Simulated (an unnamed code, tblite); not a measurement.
Cost and result up the ladder for [Cu(CN)2]- (CuC₂N₂⁻) (5 atoms). The state is a singlet with charge -1. Geometry: r2SCAN-D4/def2-SVPD.

```xyz
5

Cu    0.000   -0.003   -0.003
C     1.746   -0.569    0.310
N     2.847   -0.919    0.509
C    -1.746    0.566   -0.312
N    -2.846    0.925   -0.504
```

The unnamed code on 4 threads of Arm Neoverse V2 on a shared host; xTB runs through tblite. Times are rough, summed over both states, and most runs start from the orbitals of an earlier one. PBE0-D4/def2-TZVPD serves as the yardstick here, not as an exact answer. The other state is a doublet.

The xTB rows come from tblite.

Raw xTB energies of ions are shifted by several eV.

| level | functions | wall time | vertical IE (eV) | difference from PBE0-D4/def2-TZVPD (eV) |
| --- | --- | --- | --- | --- |
| GFN1-xTB | 25 | – | 9.10 | 3.95 |
| GFN2-xTB | 25 | – | 8.07 | 2.92 |
| PBE-D4/def2-TZVPD | 196 | 8.5 s | 5.19 | 0.03 |
| PBE0-D4/def2-TZVPD | 196 | 12 s | 5.15 | 0.00 |
| r2SCAN-D4/def2-TZVPD | 196 | 20 s | 5.14 | -0.01 |
